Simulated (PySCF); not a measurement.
## Input and output

Eu(Cp)3 (singlet in the valence; each metal's 4f electrons, 6 of them, lie in its core potential, out of spins and levels). PySCF 2.14.0, RKS r2SCAN, Eu lcecp-1-SVP with ECP52, C def2-SVP, H def2-SVP; non-relativistic Hamiltonian with scalar-relativistic core potentials where named; density fitting; no spin-orbit coupling. The geometry is an unrelaxed template.

```python
mol = gto.M(atom='''
Eu     0.00000     0.00000     0.00000
C      2.30690    -1.21000     0.00000
C      2.30690    -0.37390    -1.15080
C      2.30690     0.97890    -0.71120
C      2.30690     0.97890     0.71120
C      2.30690    -0.37390     1.15080
H      2.35690    -2.30000     0.00000
H      2.35690    -0.71070    -2.18740
H      2.35690     1.86070    -1.35190
H      2.35690     1.86070     1.35190
H      2.35690    -0.71070     2.18740
C     -0.10560     2.60290     0.00000
C     -0.82960     2.18480    -1.15080
C     -2.00120     1.50840    -0.71120
C     -2.00120     1.50840     0.71120
C     -0.82960     2.18480     1.15080
H      0.81340     3.19120     0.00000
H     -0.56290     2.39650    -2.18740
H     -2.78990     1.11080    -1.35190
H     -2.78990     1.11080     1.35190
H     -0.56290     2.39650     2.18740
C     -2.20140    -1.39290     0.00000
C     -1.47730    -1.81090    -1.15080
C     -0.30570    -2.48730    -0.71120
C     -0.30570    -2.48730     0.71120
C     -1.47730    -1.81090     1.15080
H     -3.17030    -0.89120     0.00000
H     -1.79400    -1.68580    -2.18740
H      0.43300    -2.97150    -1.35190
H      0.43300    -2.97150     1.35190
H     -1.79400    -1.68580     2.18740''',
    basis={'Eu': 'lcecp-1-SVP', 'C': 'def2-SVP', 'H': 'def2-SVP'},
    ecp={'Eu': 'lcecp-1-SVP'},
    charge=0, spin=0)
mf = dft.RKS(mol, xc='R2SCAN')
mf.grids.atom_grid = (50, 194)  # f atoms: unpruned, at least (60, 302)
mf = mf.density_fit()  # fitting sets: Eu AutoAux, C def2-universal-JKFIT, H def2-universal-JKFIT
mf.conv_tol = 1e-08; mf.max_cycle = 55
mf.kernel(dm0)  # dm0: free metal ions and neutral atoms
```

Run from Python with OMP_NUM_THREADS=8; the lines above give its settings. Where DIIS fails, smearing, a level shift and second-order steps follow.
It took 29 s on 8 threads of Arm Neoverse V1, on a shared host, peak memory 2.6 GiB.

Problem. Where do the frontier levels lie, over both spins?

Solution. HOMO -4.69 eV, LUMO -2.01 eV. The 4f levels lie in the core potential and are missing.

Problem. What does the SCF print?

Solution. 
```
init E= -620.298400292775
cycle= 1 E= -615.138332428251  delta_E= 5.16  |g|= 0.665  |ddm|= 7.06
cycle= 2 E= -614.991588030116  delta_E= 0.147  |g|= 1.01  |ddm|= 2.85
cycle= 3 E= -615.261161911242  delta_E= -0.27  |g|= 0.0498  |ddm|= 1.77
cycle= 4 E= -615.261190283914  delta_E= -2.84e-05  |g|= 0.0499  |ddm|= 0.154
...
cycle= 8 E= -615.26195121474  delta_E= -1.04e-07  |g|= 9.66e-05  |ddm|= 0.000963
cycle= 9 E= -615.261951216199  delta_E= -1.46e-09  |g|= 6.64e-05  |ddm|= 0.000228
Extra cycle  E= -615.261951212201  delta_E= 4e-09  |g|= 0.000136  |ddm|= 0.000299
converged SCF energy = -615.261951212201
```

Problem. What are the Mulliken charges and spins?

Solution. 
| atom | charge (e) | spin (e) |
| --- | --- | --- |
| Eu1 | 0.554 | 0.000 |
| C2 | -0.060 | 0.000 |
| C3 | -0.103 | 0.000 |
| C4 | -0.081 | 0.000 |
| C5 | -0.081 | 0.000 |
| C6 | -0.103 | 0.000 |
| H7 | 0.041 | 0.000 |
| H8 | 0.054 | 0.000 |
| H9 | 0.046 | 0.000 |
| H10 | 0.046 | 0.000 |
| H11 | 0.054 | 0.000 |
| C12 | -0.060 | 0.000 |
| C13 | -0.103 | 0.000 |
| C14 | -0.080 | 0.000 |
| C15 | -0.080 | 0.000 |
| C16 | -0.103 | 0.000 |
| H17 | 0.041 | 0.000 |
| H18 | 0.054 | 0.000 |
| H19 | 0.047 | 0.000 |
| H20 | 0.047 | 0.000 |
| H21 | 0.054 | 0.000 |
| C22 | -0.062 | 0.000 |
| C23 | -0.102 | 0.000 |
| C24 | -0.081 | 0.000 |
| C25 | -0.081 | 0.000 |
| C26 | -0.102 | 0.000 |
| H27 | 0.041 | 0.000 |
| H28 | 0.054 | 0.000 |
| H29 | 0.047 | 0.000 |
| H30 | 0.047 | 0.000 |
| H31 | 0.054 | 0.000 |
The spin of the 4f electrons in the core isn't counted.

An lcecp potential fixes the number of 4f electrons, so in runs with it no electron can move into or out of that shell.
